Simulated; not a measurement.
# Insertion of a divalent centre (a silylene, a carbene or their kin)

Start structure (SiHCl2F, singlet), relaxed at PBE0-D4/def2-TZVP:

```
5
angstrom
Si 0.3820 -1.0058 0.4744
Cl 1.5617 -0.9164 -1.2390
Cl -1.4405 -1.6247 -0.3198
H -0.1886 2.0164 0.9300
F -0.3146 1.5305 0.1544
```

The step: SiCl₂ + HF → SiHCl₂F ([F][SiH]([Cl])[Cl]); bonds formed: Si1–H4, Si1–F5; bonds broken: H4–F5. Program: an electronic-structure code. Basis: def2-TZVPP and def2-QZVPP. Cores are frozen in the correlated methods. Extrapolation: Hartree–Fock as exp(−7.88 √X), correlation as X^−2.97. Energies below are by CCSD(T) at an estimated basis limit (MP2 extrapolated from triple and quadruple zeta, plus CCSD(T) − MP2 in triple zeta).

Task: What are the electronic barrier and the energy of the step, from the start structure to the end structure? (Judge from chemistry; the value comes from the calculation.)

Result: By the calculation: Barrier 22.27 kcal/mol; step energy -66.87 kcal/mol (downhill); reverse barrier, their difference, 89.14 kcal/mol. Barrier and step energy count from the start structure, the reverse barrier from the end structure.

The saddle point: One imaginary mode of 1308i cm⁻¹.
```
  pair  start (Å)  saddle (Å)  end (Å)
Si1–H4       3.11        1.65     1.47
Si1–F5       2.65        1.92     1.58
 H4–F5       0.92        1.18     2.49
```

Zero-point energy (harmonic, PBE0-D4): ZPE is 8.41 kcal/mol at the start and 6.77 kcal/mol at the saddle, so the barrier goes from 22.27 to 20.63 kcal/mol.

T1 diagnostic: at most 0.015. The restricted Hartree–Fock reference is unstable towards an unrestricted one at one or more of these structures. The start structure is not quite a true minimum (one mode of 43i cm⁻¹).

Losses and insertions of silylenes and their heavier kin drive the gas-phase chemistry of silicon and germanium vapour deposition.

Labels in which every atom is bracketed show which atoms are joined, not bond orders.

For scale, one of the runs: CCSD(T)/def2-TZVPP, 171 basis functions, launched by `dft run in.yaml --threads 2 --pin off --events-out ev --progress --plain --max-ram 4352MiB`. Time: 36 s of wall clock on 2 CPU threads of an Arm Neoverse V1; the host was shared. Peak host memory: 1.4 GiB.
